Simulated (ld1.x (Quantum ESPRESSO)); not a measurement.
revPBE PAW dataset for curium, fully relativistic all-electron reference.

curium (Cm), PAW, made with ld1.x (Quantum ESPRESSO) 7.5 (revPBE, fully relativistic). Core [Xe] 4f14 5d10 6s2, reference 5f7 6p6 6d1 7s2 7p0. Waves: 7s (bound): rcut 2.70, rcutus 3.40 bohr; 7s channel at 1.4 Ry: rcut 2.70, rcutus 3.40 bohr; 6p (bound): rcut 2.95, rcutus 3.15 bohr; 7p (bound, empty): rcut 2.95, rcutus 3.15 bohr; 6d (bound): rcut 2.55, rcutus 3.50 bohr; 6d channel at 0.65 Ry: rcut 2.55, rcutus 3.50 bohr; 5f (bound): rcut 1.40, rcutus 1.80 bohr; 5f channel at -0.2 Ry: rcut 1.40, rcutus 1.80 bohr. Local part: all-electron potential smoothed inside 2.95 bohr (lloc = -1). Core correction: a·sin(br)/r model core inside 1.65 bohr. Augmentation charge: PSQ, inside the norm-conserving radii.

Open shells are filled in proportion to 2j + 1 (rel_dist='average').

Problem. Does this generation succeed?

Solution. No. ld1.x (Quantum ESPRESSO) 7.5 stopped with "new_paw_hamiltonian: negative rho": the pseudo-density turned negative during the self-consistent test, most likely because a state had been found with a wrong node count and its wave set to zero before. Before that it printed "Warning: n=1, l=0 expected 0 nodes, found 1".

The run behind this lasted 1.1 s of wall time on one thread (processor not recorded).
